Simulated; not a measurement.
The numbers below are computed, except where a source is named.
Species: U. Configuration: [Rn] 5f2 6d2 7s2 (not the ground configuration). Code: a radial shooting solver on a logarithmic mesh with Libxc functionals. Model: Dirac Kohn-Sham, PBEsol, spin-unpolarised, spherical densities, point nucleus; open shells are shared between the two j in proportion to 2j + 1.

Unscreened Slater integrals over Kohn-Sham orbitals (cm^-1). Large and small components are both included.

\begin{tabular}{lr}
integral & value \\ \hline
F0(6d5/2,6d5/2) & 64486 \\
F2(6d5/2,6d5/2) & 33021 \\
F4(6d5/2,6d5/2) & 21600 \\
F0(6d5/2,6d3/2) & 66397 \\
F2(6d5/2,6d3/2) & 34011 \\
G2(6d5/2,6d3/2) & 33928 \\
G4(6d5/2,6d3/2) & 22234 \\
F0(6d5/2,7s1/2) & 55659 \\
G2(6d5/2,7s1/2) & 22192 \\
F0(6d5/2,5f7/2) & 80942 \\
F2(6d5/2,5f7/2) & 26550 \\
F4(6d5/2,5f7/2) & 14247 \\
G1(6d5/2,5f7/2) & 16864 \\
G3(6d5/2,5f7/2) & 12156 \\
G5(6d5/2,5f7/2) & 9026.8 \\
F0(6d3/2,6d3/2) & 68494 \\
F2(6d3/2,6d3/2) & 35254 \\
F0(6d3/2,7s1/2) & 56733 \\
G2(6d3/2,7s1/2) & 20861 \\
F0(6d3/2,5f7/2) & 85028 \\
F2(6d3/2,5f7/2) & 29319 \\
G3(6d3/2,5f7/2) & 14072 \\
G5(6d3/2,5f7/2) & 10416 \\
F0(7s1/2,7s1/2) & 50780 \\
F0(7s1/2,5f7/2) & 63920 \\
G3(7s1/2,5f7/2) & 4386.2 \\
F0(5f7/2,5f7/2) & 141060 \\
F2(5f7/2,5f7/2) & 69219 \\
F4(5f7/2,5f7/2) & 44787 \\
F6(5f7/2,5f7/2) & 32720 \\
\end{tabular}

Timing: the run behind this needed 0.33 s on one thread (processor not recorded).
